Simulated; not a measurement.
Other settings, tried on BMe2(SiH3) (C2H9BSi).

```yaml
crystal:
  periodic: [false, false, false]
  atoms:
    - {symbol: B, position_ang: [0.112670, 0.158059, 0.004782]}
    - {symbol: C, position_ang: [1.681640, 0.178249, 0.008641]}
    - {symbol: H, position_ang: [2.141312, 1.159438, -0.232052]}
    - {symbol: H, position_ang: [2.163903, -0.626421, -0.582646]}
    - {symbol: H, position_ang: [1.954929, -0.045599, 1.070798]}
    - {symbol: C, position_ang: [-0.715788, 1.491383, 0.061219]}
    - {symbol: H, position_ang: [-0.845981, 1.767680, -1.015821]}
    - {symbol: H, position_ang: [-0.176358, 2.344118, 0.525136]}
    - {symbol: H, position_ang: [-1.740056, 1.418208, 0.478064]}
    - {symbol: Si, position_ang: [-0.907445, -1.609666, -0.068834]}
    - {symbol: H, position_ang: [-1.712530, -1.802641, 1.197350]}
    - {symbol: H, position_ang: [-0.045519, -2.836251, -0.245692]}
    - {symbol: H, position_ang: [-1.910787, -1.596528, -1.200924]}
basis:
  gaussian: {orbitals: def2-mTZVPP, fitting: {mean_field: cc-pVTZ-jkfit}}
magnetization: {spin_polarized: true, initial_magnetization: 2}
hamiltonian: {xc: {name: wB97X-V}, pseudopotentials: {relativity: scalar}}
scf: {omitted_lower_state_checks: [starts]}
```

```sh
$ dft run in.yaml --threads 4 --pin off --events-out ev --progress --plain --max-ram 3916MiB
```

It prints (some lines left out):

```
Functional definition: wB97X-V
628 factors; integrals over basis functions are off by at most 2.6e-1 eV
628 factors; integrals over basis functions are off by at most 5.4e-7 eV
mean field evaluation 1: about -10781.1550 eV, gradient 2.8e1 eV
mean field evaluation 2: about -10782.8936 eV, gradient 2.1e1 eV
mean field evaluation 4: about -10785.0404 eV, gradient 5.0e-1 eV
mean field evaluation 8: about -10785.0514 eV, gradient 4.2e-2 eV
mean field evaluation 16: about -10785.0515 eV, gradient 1.4e-4 eV
mean field -10785.05146352 eV, -396.3433309139 hartree, gradient 8.7e-5 eV, S^2 2.004021; 0 other end points of the search recorded, 0 dependent functions left out
reference -10785.05146215 eV, -396.3433308636 hartree; 21, 19 occupied and 108, 110 virtual orbitals, 628 factors
Total energy: -10785.05146215 eV, -396.3433308636 hartree
Relativity: scalar
Checks for a lower state left out: starts
```

Run time 5 s (4 threads of Arm Neoverse V2 on a shared host).
